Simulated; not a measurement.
Trial structure: Si(Me)4 (intended: SMILES C[Si](C)(C)C), torsions set: C1-Si2-C3-H9 = 90 deg, C1-Si2-C4-H12 = 90 deg.

```xyz
17

C     -0.3937    -1.2143    -1.4189
Si     0.0001    -0.0021     0.0023
C     -0.0016     1.7858    -0.6676
C     -1.3248    -0.1619     1.3651
C      1.7203    -0.4092     0.7226
H     -1.3679    -1.0120    -1.8542
H     -0.3983    -2.2435    -1.0722
H      0.3412    -1.1425    -2.2153
H     -0.9890     2.2331    -0.5985
H      0.2985     1.8169    -1.7109
H      0.6835     2.4190    -0.1119
H     -1.0449    -0.9085     2.1022
H     -1.4719     0.7766     1.8919
H     -2.2848    -0.4565     0.9513
H      1.7581    -1.4217     1.1134
H      2.4952    -0.3227    -0.0335
H      1.9797     0.2637     1.5345
```
Charge 0, spin multiplicity 1.

Problem. Does this structure survive relaxation with PBE0/def2-TZVP, restricted, and what comes out?

Solution. After 10 energy evaluations the energy has fallen by 0.105 eV and the intended bonds are there. The end point (Td): minimum. The set torsions now read 60, 60°.

Final geometry:
```xyz
17

C     -0.4094    -1.2236    -1.3640
Si    -0.0001     0.0001     0.0000
C     -0.0337     1.7446    -0.6933
C     -1.2674    -0.1506     1.3770
C      1.7103    -0.3702     0.6803
H     -1.4016    -1.0326    -1.7821
H     -0.3988    -2.2511    -0.9897
H      0.3135    -1.1606    -2.1820
H     -1.0192     1.9903    -1.0984
H      0.6959     1.8640    -1.4991
H      0.2012     2.4819     0.0794
H     -1.2719    -1.1583     1.8017
H     -1.0550     0.5509     2.1886
H     -2.2761     0.0602     1.0112
H      1.7621    -1.3824     1.0910
H      2.4724    -0.2890    -0.0998
H      1.9776     0.3266     1.4796
```

Bonds are judged by distance (1.2 times the sum of covalent radii, 1.32 for bridging hydrogen, 1.5 where pieces are held stiffly; atoms across a flat four-ring of two O, N, S or halogen bridges, and doubly bridged s-block atoms, are not joined).
